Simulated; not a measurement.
Reactions of F₃GeH₂N (`[NH2][Ge]([F])([F])[F]`).

Program: an electronic-structure code. Geometries: PBE0-D4/def2-TZVP. ΔE: electronic, gas phase. CCSD(T)/CBS adds triple-zeta CCSD(T) − MP2 to the extrapolated MP2 energy (def2 sets, frozen cores). This one scheme is used for every species, atoms too. DFT in def2-TZVPP. Open shells (•) are unrestricted, without spin–orbit coupling. Spin–orbit coupling would lower the free atoms: a little for F; clearly for Ge. For Br, Ge, Se outer-core shells are correlated without core-valence functions, so the limit isn't a true one: a few kJ/mol of doubt a bond, and 10 to 20 or more in all where bonds break to atoms. Scalar relativity is left out up to krypton. One conformer a species, not always the lowest.

```
                                                                                   reaction  HF/CBS(def2) (kcal/mol)  revPBE-D4 (kcal/mol)  MP2/CBS(def2) (kcal/mol)
                                          `[NH2][Ge]([F])([F])[F]` → 3 F• + Ge• + 2 H• + N•                    413.1                 600.8                     639.5
                             `[NH2][Ge]([F])([F])[F]` + HBr → `[F][Ge]([F])([F])[Br]` + NH₃                     -9.3                 -11.7                     -10.3
                                       `[NH2][Ge]([F])([F])[F]` → F• + `[NH2][Ge]([F])[F]`•                     97.4                 121.4                     141.6
                              `[NH2][Ge]([F])([F])[F]` + H–F → `[F][Ge]([F])([F])[F]` + NH₃                     -9.0                  -5.5                      -3.8
                                   `[NH2][Ge]([F])([F])[F]` + H₂ → `[F][GeH]([F])[F]` + NH₃                     -2.0                   0.3                       1.7
                                             `[NH2][Ge]([F])([F])[F]` → F₂ + `[NH2][Ge][F]`                    186.8                 153.0                     180.5
`[NH2][Ge]([F])([F])[F]` + `[OH][GeH2][SeH]` → `[F][Ge]([F])([F])[SeH]` + `[NH2][GeH2][OH]`                      7.6                   5.0                       6.2
                           `[NH2][Ge]([F])([F])[F]` + CH₃OH → `C[O][Ge]([F])([F])[F]` + NH₃                     -3.5                  -2.9                      -3.0
                      `[NH2][Ge]([F])([F])[F]` + `N=C=O` → `O=C=[N][Ge]([F])([F])[F]` + NH₃                     -5.7                  -2.5                      -3.4
                          `[NH2][Ge]([F])([F])[F]` + NH₃ → `[NH2][Ge]([NH2])([F])[F]` + H–F                     12.0                   7.9                       6.3
```

(1) Give the CCSD(T)/CBS values in the same order. (Best estimate.)

Largest T1 diagnostic: 0.018, for `N=C=O`.

Answers

(1) Computed: 614.4, -9.6, 133.9, -4.3, 0.7, 170.9, 6.1, -3.0, -3.2, 7.0 kcal/mol.

Wall times of runs on species here (2 to 9 atoms): revPBE-D4/def2-TZVPP single point (19 runs), 0.1 to 6.5 s each on 2 to 4 threads; PBE-D4/def2-TZVPP single point (19 runs), 0.1 to 17 s each on 2 to 4 threads; PBE0-D4/def2-TZVPP single point (19 runs), 0.05 to 24 s each on 2 to 4 threads; PBE0-D4/def2-TZVP relaxation (19 runs), 0.15 s to 2.1 min each on 2 to 4 threads, plus one NVIDIA H100 GPU for one of the runs; CCSD(T)/def2-TZVPP single point (19 runs), 0.1 s to 2.9 min each on 2 to 4 threads, plus one NVIDIA H100 GPU for 2 of the runs; PBE0-D4/def2-TZVP vibrational analysis (18 runs), 0.15 s to 2.4 min each on 2 to 4 threads. They ran on various AMD EPYC, Arm Neoverse and Intel Xeon processors (where recorded). Some hosts and some GPUs were shared, so the times are rough. The program was a development build.
